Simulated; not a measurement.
Correlation energies from several functionals, in hartree. Species: Te4+ [Kr] 4d10 5s2; Og [Rn] 5f14 6d10 7s2 7p6; Rn [Rn]; Lr2+ [Rn] 5f14 7s1; Tb4+ [Xe] 4f7. Method: non-relativistic Kohn-Sham, exchange-only PBE, spin-polarised, spherical densities, point nucleus; computed with a radial shooting solver on a logarithmic mesh with Libxc functionals. Every spin shell is full or empty, so the densities are truly spherical. Functionals are evaluated on that one density, not self-consistently.

functional,Te4+,Og,Rn,Lr2+,Tb4+
PW92,-4.7775,-12.883,-8.9884,-11.004,-6.2266
VWN5,-4.7984,-12.931,-9.0239,-11.047,-6.2533
PZ,-4.7767,-12.904,-8.9988,-11.018,-6.2194
Wigner,-2.5930,-6.4035,-4.6446,-5.4789,-3.2325
Chachiyo,-4.7178,-12.758,-8.8918,-10.895,-6.1448
PBE,-2.6440,-7.8542,-5.3197,-6.6286,-3.5440
PBEsol,-2.9914,-8.7193,-5.9489,-7.3748,-3.9900
P86,-2.9993,-8.7810,-5.9793,-7.4145,-4.0012
PW91,-2.8634,-8.3862,-5.7026,-7.0900,-3.8240
OP (B88),-2.4453,-6.4952,-4.5763,-5.5715,-3.1725
TPSS,-2.6467,-7.8486,-5.3176,-6.6235,-3.5452
revTPSS,-2.6755,-7.9033,-5.3633,-6.6685,-3.5782
r2SCAN,-2.6543,-7.9088,-5.3636,-6.7002,-3.5849
B95,-3.2644,-9.8508,-6.6030,-8.3077,-4.4064

Time and hardware: 5 timed runs behind this took 0.19 to 0.34 s of wall time each (median 0.26 s), on one thread (processor not recorded).
